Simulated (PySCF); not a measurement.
## Electronic structure of Fm (fermium, neutral) at the r2SCAN level

Configuration: [Rn] 5f12 7s2, one real determinant. All numbers are calculated (PySCF 2.14, scalar relativity by spin-free X2C-1e, in cc-pVDZ-X2C (9s8p6d4f1g, 100 functions)).

| Quantity | Value |
| --- | --- |
| Total energy | -34728.00 hartree |
| One-electron energy | -47023.65 hartree |
| Hartree (Coulomb) energy | 12866.36 hartree |
| Exchange-correlation energy | -570.71 hartree |
| ⟨S²⟩ | 2.0038 |
| ⟨L²⟩ | 24.039 |
| Sum of ⟨r⟩ | 58.37 bohr |
| Sum of ⟨r²⟩ | 88.63 bohr² |
| Traceless quadrupole moment −½Σ⟨3z² − r²⟩ along its main axis | -0.0830 e·bohr² |
| Langevin diamagnetic susceptibility | -70.2 ×10⁻⁶ cm³/mol |
| Time after the integrals | roughly 9 core-seconds |

```csv
shell,electrons,mean orbital energy (eV),spread (eV),"rms radius, mean of both spins (bohr)"
1s α,1,-141800.5,0,0.0134
1s β,1,-141800.5,0,0.0134
2s α,1,-27420.7,0,0.0543
2s β,1,-27420.6,0,0.0543
2p α,3,-22309.6,0.110,0.0524
2p β,3,-22309.6,0.104,0.0524
3s α,1,-7121.4,0,0.139
3s β,1,-7121.0,0,0.139
3p α,3,-5718.2,0.520,0.146
3p β,3,-5717.8,0.326,0.146
3d α,5,-4543.0,0.516,0.135
3d β,5,-4542.7,0.355,0.135
4s α,1,-1907.4,0,0.297
4s β,1,-1907.3,0,0.297
4p α,3,-1445.9,0.803,0.323
4p β,3,-1445.8,0.756,0.323
4d α,5,-1001.5,0.901,0.337
4d β,5,-1001.4,0.803,0.337
4f α,7,-568.39,1.005,0.329
4f β,7,-568.05,0.828,0.329
5s α,1,-438.43,0,0.603
5s β,1,-437.19,0,0.603
5p α,3,-290.33,1.636,0.680
5p β,3,-288.66,0.872,0.680
5d α,5,-139.31,2.009,0.794
5d β,5,-137.39,1.049,0.794
6s α,1,-61.115,0,1.34
6s β,1,-59.652,0,1.34
6p α,3,-26.534,0.972,1.70
6p β,3,-25.602,0.483,1.70
5f α,7,-5.598,2.101,1.25
5f β,5,-4.445,1.831,1.25
7s α,1,-4.139,0,4.20
7s β,1,-4.043,0,4.20
```

⟨L²⟩ = 24.04 against 30 for a pure H term, so this real determinant mixes terms. Spin-orbit coupling, absent here, splits the open shell strongly.

Densities and radii are taken from the X2C orbitals without a picture-change correction, which distorts them close to the nucleus.
